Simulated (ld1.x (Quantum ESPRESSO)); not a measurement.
Fm: excitation energies, all-electron against TM

ld1.x (Quantum ESPRESSO) 7.5 input, shortened:

```
&input
   title='Fm', zed=100., rel=1, dft='PBE', iswitch=3,
   config='[Rn] 5f12 6d0 7s2 7p0'
 /
 &inputp
   pseudotype=2, tm=.true., lloc=0,
   nlcc=.true., new_core_ps=.true., rcore=0.85
 /
4
6P  2  1   6.00   0.00  2.35  2.35  0.0
6D  3  2   0.00   0.00  3.05  3.05  0.0
5F  4  3  12.00   0.00  1.40  1.40  0.0
6S  1  0   2.00   0.00  1.75  1.75  0.0
 &test
   configts(1)='5f12 6s2 6p6 6d0 7s2 7p0'
 /
```

Occupied shells without a wave of their own: 7s. They enter only through the test configuration that unscreens the potential, and ld1.x also counts them in the model core charge.

Energies are relative to the spin-unpolarised reference configuration 5f12 6s2 6p6 6d0 7s2 7p0; without spin polarisation the order of configurations can differ from experiment.

ld1.x takes every shell without a wave as core, so the model core holds the 7s electrons as well and exchange and correlation see them twice. This cancels in the reference configuration, but the file is broken for other ones, and its errors say nothing about a proper core correction.

```csv
valence configuration,charge,ΔE all-electron (eV),error AE − PS (meV)
5f12 6s2 6p6 6d0 7s1 7p0,+1,6.735,-866
5f12 6s2 6p6 6d0 7s0 7p0,+2,19.367,-2398
5f11 6s2 6p6 6d0 7s0 7p0,+3,46.535,-3520
5f12 6s2 6p6 6d0 7s1 7p1,0,3.392,-634
5f12 6s2 6p6 6d0.5 7s1.5 7p0,0,1.770,-280
5f12 6s2 6p6 6d0 7s0 7p1,+1,11.246,-1667
5f13 6s2 6p6 6d0 7s0 7p0,+1,6.378,-1318
```

These tests converged, but a pseudo level misses the all-electron one widely, so the file describes the atom poorly there or has found another state: 5f11 6s2 6p6 6d0 7s0 7p0: empty 7s by 2.7 eV.

The potential misses its own reference levels by up to 0.5 eV.

Timing: the calculation behind this took 2.1 s on one thread (processor not recorded).
